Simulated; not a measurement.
Input (B3LYP-D3(BJ)/def2-TZVP):

Input:
```yaml
crystal:
  periodic: [false, false, false]
  atoms:
    - {symbol: F, position_ang: [-1.06766455, 0.17829164, 0.08160524]}
    - {symbol: B, position_ang: [0.01285037, -0.42597947, -0.36382718]}
    - {symbol: O, position_ang: [1.19309114, 0.06565907, 0.13558608]}
basis:
  gaussian:
    orbitals: def2-TZVP
hamiltonian:
  xc: b3lyp
  dispersion: d3bj
magnetization: {spin_polarized: true, initial_magnetization: 2}
phonons: {temperatures: {t_min: 298.15, t_max: 298.15, t_step: 100}}
```

Output:

```
WARN dft: RAYON_NUM_THREADS=1 ignored (pool sized by the plan → 1); use --threads N
Functional definition: B3LYP
integrals: 0.01 GiB planned
476 factors; their error is unknown
mean field: 0.24 GiB planned
mean field evaluation 1: about -5438.5588 eV, gradient 2.5e1 eV
mean field evaluation 2: about -5436.0338 eV, gradient 3.7e1 eV
mean field evaluation 4: about -5440.6307 eV, gradient 2.5e0 eV
mean field evaluation 8: about -5440.6527 eV, gradient 5.9e-2 eV
mean field evaluation 16: about -5440.6669 eV, gradient 3.3e-5 eV
mean field -5440.66689973 eV, -199.9408207486 hartree, gradient 3.0e-5 eV, S^2 2.003339; 1 other end points of the search recorded, 0 dependent functions left out
the calculation of the forces begins
reference -5440.66708059 eV, -199.9408273951 hartree; 12, 10 occupied and 81, 83 virtual orbitals, 476 factors
these checks for a lower state are left out or cut short: stability, starts, cluster_reference, orbital_swaps, neighbouring_geometries, increment
integrals: 0.01 GiB planned
476 factors; their error is unknown
mean field: 0.24 GiB planned
mean field evaluation 32: about -5440.6669 eV, gradient 2.1e-6 eV
mean field -5440.66685441 eV, -199.9408190832 hartree, gradient 2.1e-6 eV, S^2 2.003341; 0 other end points of the search recorded, 0 dependent functions left out
the calculation of the forces begins
reference -5440.66703524 eV, -199.9408257284 hartree; 12, 10 occupied and 81, 83 virtual orbitals, 476 factors
these checks for a lower state are left out or cut short: stability, starts, cluster_reference, orbital_swaps, neighbouring_geometries, increment
integrals: 0.01 GiB planned
476 factors; their error is unknown
mean field: 0.24 GiB planned
mean field -5440.66685520 eV, -199.9408191120 hartree, gradient 1.7e-6 eV, S^2 2.003336; 0 other end points of the search recorded, 0 dependent functions left out
the calculation of the forces begins
reference -5440.66703609 eV, -199.9408257598 hartree; 12, 10 occupied and 81, 83 virtual orbitals, 476 factors
these checks for a lower state are left out or cut short: stability, starts, cluster_reference, orbital_swaps, neighbouring_geometries, increment
integrals: 0.01 GiB planned
476 factors; their error is unknown
mean field: 0.24 GiB planned
mean field -5440.66684838 eV, -199.9408188614 hartree, gradient 2.4e-6 eV, S^2 2.003338; 0 other end points of the search recorded, 0 dependent functions left out
the calculation of the forces begins
reference -5440.66702924 eV, -199.9408255079 hartree; 12, 10 occupied and 81, 83 virtual orbitals, 476 factors
these checks for a lower state are left out or cut short: stability, starts, cluster_reference, orbital_swaps, neighbouring_geometries, increment
integrals: 0.01 GiB planned
476 factors; their error is unknown
mean field: 0.24 GiB planned
mean field -5440.66685175 eV, -199.9408189855 hartree, gradient 1.1e-6 eV, S^2 2.003339; 0 other end points of the search recorded, 0 dependent functions left out
the calculation of the forces begins
reference -5440.66703262 eV, -199.9408256320 hartree; 12, 10 occupied and 81, 83 virtual orbitals, 476 factors
these checks for a lower state are left out or cut short: stability, starts, cluster_reference, orbital_swaps, neighbouring_geometries, increment
integrals: 0.01 GiB planned
476 factors; their error is unknown
mean field: 0.24 GiB planned
mean field -5440.66680149 eV, -199.9408171385 hartree, gradient 7.3e-7 eV, S^2 2.003331; 0 other end points of the search recorded, 0 dependent functions left out
the calculation of the forces begins
reference -5440.66698241 eV, -199.9408237871 hartree; 12, 10 occupied and 81, 83 virtual orbitals, 476 factors
these checks for a lower state are left out or cut short: stability, starts, cluster_reference, orbital_swaps, neighbouring_geometries, increment
integrals: 0.01 GiB planned
476 factors; their error is unknown
mean field: 0.24 GiB planned
mean field evaluation 64: about -5440.6668 eV, gradient 3.3e-4 eV
mean field -5440.66679966 eV, -199.9408170709 hartree, gradient 1.7e-6 eV, S^2 2.003346; 0 other end points of the search recorded, 0 dependent functions left out
the calculation of the forces begins
reference -5440.66698046 eV, -199.9408237154 hartree; 12, 10 occupied and 81, 83 virtual orbitals, 476 factors
these checks for a lower state are left out or cut short: stability, starts, cluster_reference, orbital_swaps, neighbouring_geometries, increment
integrals: 0.01 GiB planned
476 factors; their error is unknown
mean field: 0.24 GiB planned
mean field -5440.66682456 eV, -199.9408179863 hartree, gradient 1.5e-6 eV, S^2 2.003335; 0 other end points of the search recorded, 0 dependent functions left out
the calculation of the forces begins
reference -5440.66700541 eV, -199.9408246323 hartree; 12, 10 occupied and 81, 83 virtual orbitals, 476 factors
these checks for a lower state are left out or cut short: stability, starts, cluster_reference, orbital_swaps, neighbouring_geometries, increment
integrals: 0.01 GiB planned
476 factors; their error is unknown
mean field: 0.24 GiB planned
mean field -5440.66682438 eV, -199.9408179796 hartree, gradient 5.0e-7 eV, S^2 2.003342; 0 other end points of the search recorded, 0 dependent functions left out
the calculation of the forces begins
reference -5440.66700525 eV, -199.9408246266 hartree; 12, 10 occupied and 81, 83 virtual orbitals, 476 factors
these checks for a lower state are left out or cut short: stability, starts, cluster_reference, orbital_swaps, neighbouring_geometries, increment
integrals: 0.01 GiB planned
476 factors; their error is unknown
mean field: 0.24 GiB planned
mean field -5440.66686320 eV, -199.9408194060 hartree, gradient 1.7e-6 eV, S^2 2.003344; 0 other end points of the search recorded, 0 dependent functions left out
the calculation of the forces begins
reference -5440.66704403 eV, -199.9408260517 hartree; 12, 10 occupied and 81, 83 virtual orbitals, 476 factors
these checks for a lower state are left out or cut short: stability, starts, cluster_reference, orbital_swaps, neighbouring_geometries, increment
integrals: 0.01 GiB planned
476 factors; their error is unknown
mean field: 0.24 GiB planned
mean field evaluation 96: about -5440.6669 eV, gradient 1.6e-6 eV
mean field -5440.66686429 eV, -199.9408194463 hartree, gradient 1.6e-6 eV, S^2 2.003334; 0 other end points of the search recorded, 0 dependent functions left out
the calculation of the forces begins
reference -5440.66704517 eV, -199.9408260936 hartree; 12, 10 occupied and 81, 83 virtual orbitals, 476 factors
these checks for a lower state are left out or cut short: stability, starts, cluster_reference, orbital_swaps, neighbouring_geometries, increment
integrals: 0.01 GiB planned
476 factors; their error is unknown
mean field: 0.24 GiB planned
mean field -5440.66685994 eV, -199.9408192864 hartree, gradient 1.4e-6 eV, S^2 2.003343; 0 other end points of the search recorded, 0 dependent functions left out
the calculation of the forces begins
reference -5440.66704082 eV, -199.9408259334 hartree; 12, 10 occupied and 81, 83 virtual orbitals, 476 factors
these checks for a lower state are left out or cut short: stability, starts, cluster_reference, orbital_swaps, neighbouring_geometries, increment
integrals: 0.01 GiB planned
476 factors; their error is unknown
mean field: 0.24 GiB planned
mean field -5440.66685672 eV, -199.9408191682 hartree, gradient 1.3e-6 eV, S^2 2.003335; 0 other end points of the search recorded, 0 dependent functions left out
the calculation of the forces begins
reference -5440.66703757 eV, -199.9408258141 hartree; 12, 10 occupied and 81, 83 virtual orbitals, 476 factors
Total energy: -5440.70927040 eV, -199.9423778421 hartree
Atom 0 at    -1.067665     0.178292     0.081605 Å, force     0.000993    -0.000226    -0.000128 eV/Å
Atom 1 at     0.012850    -0.425979    -0.363827 Å, force     0.000009     0.000343     0.000294 eV/Å
Atom 2 at     1.193091     0.065659     0.135586 Å, force    -0.001002    -0.000116    -0.000166 eV/Å
Dipole moment:    -0.016315    -0.084928    -0.073793 e Å
Vibrations: 445.75 1171.51 1321.10 cm⁻¹, zero-point energy 0.182155 eV
```
